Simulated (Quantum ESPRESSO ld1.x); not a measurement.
All-electron atom: Ce VI in [Kr] 4d10 5s2 5p5. Method: Dirac Kohn-Sham, relativistic LDA (MacDonald-Vosko exchange, VWN5 correlation), spin-unpolarised, spherical densities, point nucleus; open shells are shared between the two j in proportion to 2j + 1; computed with ld1.x of Quantum ESPRESSO 7.5.

Unscreened Slater integrals over Kohn-Sham orbitals (cm^-1). Large and small components are both included.

integral          value
F0(5p3/2,5p3/2)  121650
F2(5p3/2,5p3/2)   66206
F0(5p3/2,5p1/2)  123850
G2(5p3/2,5p1/2)   66959
F0(5p3/2,5s1/2)  128470
G1(5p3/2,5s1/2)   86355
F0(5p3/2,4d5/2)  150270
F2(5p3/2,4d5/2)   45667
G1(5p3/2,4d5/2)   13201
G3(5p3/2,4d5/2)   13019
F0(5p3/2,4d3/2)  150540
F2(5p3/2,4d3/2)   45169
G1(5p3/2,4d3/2)   12891
G3(5p3/2,4d3/2)   12750
F0(5p1/2,5p1/2)  126240
F0(5p1/2,5s1/2)  131250
G1(5p1/2,5s1/2)   90523
F0(5p1/2,4d5/2)  155150
G3(5p1/2,4d5/2)   14493
F0(5p1/2,4d3/2)  155440
G1(5p1/2,4d3/2)   14535
F0(5s1/2,5s1/2)  137110
F0(5s1/2,4d5/2)  166120
G2(5s1/2,4d5/2)   19360
F0(5s1/2,4d3/2)  166470
G2(5s1/2,4d3/2)   18775
F0(4d5/2,4d5/2)  267050
F2(4d5/2,4d5/2)  135990
F4(4d5/2,4d5/2)   91031
F0(4d5/2,4d3/2)  268720
F2(4d5/2,4d3/2)  136760
G2(4d5/2,4d3/2)  136550
G4(4d5/2,4d3/2)   91418
F0(4d3/2,4d3/2)  270440
F2(4d3/2,4d3/2)  137590

Cost: the run behind this took 0.71 s of wall time on one thread (processor not recorded).
